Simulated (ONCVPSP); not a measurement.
**Hardness and transferability of assorted potentials**

Generated with ld1.x 7.5 (TM, RRKJ, ultrasoft, PAW), atompaw 4.2 or ONCVPSP 4.0.1. The cutoff is in Ry: for ld1.x and atompaw files where the sum of valence levels is converged to 10 mRy in a Bessel basis, for ONCV files where the hardest occupied wave has 1 mHa per electron of residual kinetic energy. The error is the largest all-electron minus pseudo excitation energy over each file’s own four to seven test configurations (ionisations up to +4, promotions, holes and added fractions of an electron), all of which were solved. The labels leave out finer settings (local radius, basis sizes, second energies), which also bear on the numbers. Spin-polarised tests are not counted. The rows are a selection from randomly drawn settings: files with unsolved tests, undetermined cutoffs or missed reference levels are left out.

A true bound ghost makes a file unfit for plane-wave use even where its test errors are small: the radial tests pick states by their node count and pass the ghost by.

| element | potential | cutoff (Ry) | largest error (meV) | bound ghosts |
| --- | --- | --- | --- | --- |
| Li | ONCV, LDA (Perdew-Wang 92), scalar-relativistic, rc 0.95/0.75 (sp), local p, core correction no, reference 1s2 2s1, qcut 6.3/6.7, projectors 2/0 | 370 | +1094 | none |
| N | ONCV, PBEsol, scalar-relativistic, rc 0.40/1.70 (sp), local smoothed, core correction no, reference 1s2 2s2 2p2.75, qcut 30.8/7.3, projectors 2/2 | 738 | +1573 | none |
| Rb | ONCV, PBE, scalar-relativistic, rc 2.35/1.75/2.20 (spd), local smoothed, core correction no, reference 4s2 4p6 5s1, qcut 5.9/5.7/4.3, projectors 2/1/2 | 28 | -64 | none |
| Pm | ONCV, PBE, scalar-relativistic, rc 2.50/1.90/3.40 (spd), local smoothed, core correction no, reference 5s2 5p6 5d1 6s2, qcut 4.7/5.2/5.3, projectors 2/3/2 | 25 | -38 | s |
| Re | ONCV, PBEsol, scalar-relativistic, rc 2.65/2.60/2.10/2.70 (spdf), local smoothed, core correction no, reference 5d5 6s2, qcut 2/3.5/7.4/4.2, projectors 2/2/2/1 | 32 | -36 | p |
| Ra | ONCV, PBE, fully relativistic, rc 1.70/2.20/1.75 (spd), local smoothed, core correction no, reference 6s2 6p6, qcut 3.5/3.5/6.3, projectors 2/2/2 | 104 | +4.5 | s, d5/2, d3/2 |

Problem. Fill in the row for Ru: ONCV, PBEsol, scalar-relativistic, rc 1.55/1.50/1.95 (spd), local smoothed, core correction yes, reference 4s2 4p6 4d7 5s1, qcut 6.8/8.9/6.8, projectors 2/1/3.

Solution. cutoff 49 Ry, largest error +17 meV, bound ghosts: none.

Problem. Fill in the row for Cs: ONCV, PBE, scalar-relativistic, rc 3.35/2.80/2.75 (spd), local smoothed, core correction no, reference 5s2 5p6 6s0.5 6p0.5, qcut 3.7/6/3.8, projectors 2/2/2.

Solution. cutoff 20 Ry, largest error -0.3 meV, bound ghosts: none.

Problem. Fill in the row for Ti: ONCV, LDA (Perdew-Wang 92), scalar-relativistic, rc 2.70/1.25/2.50 (spd), local smoothed, core correction yes, reference 3p6 3d2 4s2, qcut 2/9.4/6.1, projectors 1/3/3.

Solution. cutoff 38 Ry, largest error +346 meV, bound ghosts: s, d.

Cost: 9 timed runs behind this took 1.5 to 7.3 s of wall time each (median 3.9 s), on one thread (processor not recorded).
